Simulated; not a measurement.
All-electron atom: Sr XXVI in [Ne] 3s2 3p1 (the NIST ground configuration). Calculated with a radial shooting solver on a logarithmic mesh with Libxc functionals: scalar-relativistic Kohn-Sham, PW91, spin-polarised, spherical densities, point nucleus; open shells are filled with parallel spins first (spin-orbit coupling, left out, can overturn this in heavy ions).

Unscreened Slater integrals over Kohn-Sham orbitals (hartree). They are taken over the spin-up orbitals. Empty in this configuration: 3d.

integral,value
"F0(3p,3p)",2.2001
"F2(3p,3p)",1.1103
"F0(3p,3s)",2.1637
"G1(3p,3s)",1.4051
"F0(3p,2p)",2.9124
"F2(3p,2p)",0.73210
"G0(3p,2p)",0.29288
"G2(3p,2p)",0.32088
"F0(3p,2s)",2.8255
"G1(3p,2s)",0.23175
"F0(3p,3d)",2.3028
"F2(3p,3d)",1.1148
"G1(3p,3d)",1.1886
"G3(3p,3d)",0.79808
"F0(3s,3s)",2.1344
"F0(3s,2p)",2.7972
"G1(3s,2p)",0.28706
"F0(3s,2s)",2.7368
"G0(3s,2s)",0.22811
"F0(3s,3d)",2.2627
"G2(3s,3d)",0.89111
"F0(2p,2p)",6.1659
"F2(2p,2p)",2.9289
"F0(2p,2s)",5.6469
"G1(2p,2s)",3.2156
"F0(2p,3d)",3.1381
"F2(2p,3d)",0.93680
"G1(2p,3d)",0.86544
"G3(2p,3d)",0.49891
"F0(2s,2s)",5.3178
"F0(2s,3d)",3.0990
"G2(2s,3d)",0.81002
"F0(3d,3d)",2.4790
"F2(3d,3d)",1.2851
"F4(3d,3d)",0.83237

Derived for the open shells (J is the average intra-shell exchange parameter used in DFT+U). 3p: J = F2/5 = 0.2221 hartree.

The run behind this took 0.16 s (wall time) on one thread (processor not recorded).
